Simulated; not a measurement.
A set of 12 reactions (substitution), with CCSD(T)/CBS values in kJ/mol:

| reaction | ΔE |
| --- | --- |
| `C[C](=O)[GaH][SiH3]` + `[OH][GaH][OH]` → `C[O][GaH][OH]` + `O=[CH][GaH][SiH3]` | 105.4 |
| `C#CCOC=O` + H₂S → `O=COCS` + `C#C` | 22.3 |
| `C/C(I)=C\F` + `[OH][SnH]([OH])[OH]` → `C[O][SnH]([OH])[OH]` + `F/C=C\I` | 76.1 |
| `C/C(I)=C\F` + HI → `FC=C(I)I` + CH₄ | 20.3 |
| `N=C(Br)CF` + HI → `N=C(Br)I` + `CF` | 29.5 |
| `[OH][Al]([GaH2])[CH2]F` + NH₃ → `N[CH2][Al]([OH])[GaH2]` + H–F | -7.9 |
| `CCCc1ccccc1` + CH₃OH → `COc1ccccc1` + `CCC` | 22.0 |
| `CCC(C)=N` + `OCF` → `CCOCF` + `CC=N` | 50.5 |
| `O=CCC(=O)c1ccccc1` + CH₃OH → `COC(=O)c1ccccc1` + `CC=O` | -61.6 |
| `C[SiH](C)[SiH2]F` + `C[NH][In]([Cl])[Cl]` → `C[N](C)[In]([Cl])[Cl]` + `C[SiH2][SiH2]F` | 65.8 |
| `C=[CH][Ga]([CH3])[F]` + `CC[TeH]` → `CC[Te]C` + `C=[CH][GaH][F]` | 32.9 |
| `CC(C)[O][Mg][F]` + `C=CCN[SiH3]` → `C=CCN([SiH3])C(C)C` + `[OH][Mg][F]` | -6.0 |

Gas-phase electronic energies from the program, PBE0-D4/def2-TZVP geometries. CCSD(T)/CBS adds triple-zeta CCSD(T) − MP2 to the extrapolated MP2 energy (def2 sets, frozen cores). This one scheme is used for every species. Double bonds are as drawn, so ΔE can hold a change between cis and trans. Functionals use def2-TZVPP. B3LYP here is the variant with VWN-RPA as its local correlation; programs differ in this. Elements past krypton have def2 core potentials. For Br, Ga, I, In, Mg, Sn, Te outer-core shells are correlated without core-valence functions, which leaves a few kJ/mol of doubt a bond. Scalar relativity is left out up to krypton. Each species was taken in one conformer, which may not be the lowest.

**Question.** Give the mean, mean absolute and largest difference (level minus CCSD(T)/CBS, kJ/mol) for: PBE-D4, B3LYP-D4, B2PLYP, PBE, r2SCAN, PBE0, B3LYP, MP2/def2-TZVPP, SCS-MP2/def2-TZVPP, CCSD/def2-TZVPP, HF/def2-QZVPP, MP2/def2-QZVPP, HF/CBS(def2), CCSD/CBS(def2). (An estimate is asked.)

**Answer.** The calculation gave: 
```
             level  mean  mean absolute  largest
            PBE-D4  -2.2            3.4    -14.1
          B3LYP-D4  -2.2            5.1    -11.3
            B2PLYP  -1.0            5.4    -11.8
               PBE  -1.6            5.8    -19.6
            r2SCAN  -0.3            6.2    -18.1
              PBE0   0.5            5.9    -14.5
             B3LYP  -1.1            9.5     21.0
    MP2/def2-TZVPP  -0.3            3.8     -9.5
SCS-MP2/def2-TZVPP  -1.2            2.1     -6.0
   CCSD/def2-TZVPP   0.9            4.7     10.6
     HF/def2-QZVPP   1.2           15.1     28.7
    MP2/def2-QZVPP  -0.3            5.1     -8.2
      HF/CBS(def2)   1.2           15.1     28.8
    CCSD/CBS(def2)   1.0            2.1      4.4
```

The largest T1 diagnostic in the set is 0.017, for `C[C](=O)[GaH][SiH3]` (customary mark 0.02).

CCSD(T)/CBS is a level of theory with its own doubt, and the functionals carry their triple-zeta basis error, so these figures describe this set and don't rank the functionals.

Wall times of runs on species here (2 to 23 atoms): PBE-D4/def2-TZVPP single point (45 runs), 0.2 to 9 s each on 2 to 4 threads, plus one NVIDIA H100 GPU for 6 of the runs; PBE0-D4/def2-TZVPP single point (45 runs), 0.15 to 12 s each on 2 to 4 threads, plus one NVIDIA H100 GPU for 6 of the runs; CCSD(T)/def2-QZVPP single point (10 runs), 0.75 to 87 s each on 2 threads, plus one NVIDIA H100 GPU for one of the runs; MP2/def2-QZVPP single point (34 runs), 4.2 to 56 s each on 2 to 4 threads, plus one NVIDIA H100 GPU for 7 of the runs; CCSD(T)/def2-TZVPP single point (45 runs), 0.25 s to 24 min each on 2 to 4 threads, plus one NVIDIA H100 GPU for 8 of the runs; PBE0-D4/def2-TZVP vibrational analysis (39 runs), 1.2 s to 6.3 min each on 2 to 4 threads, plus one NVIDIA H100 GPU for 3 of the runs. They ran on various AMD EPYC, Arm Neoverse and Intel Xeon processors (where recorded). Some hosts and some GPUs were shared, and the program was a development build.
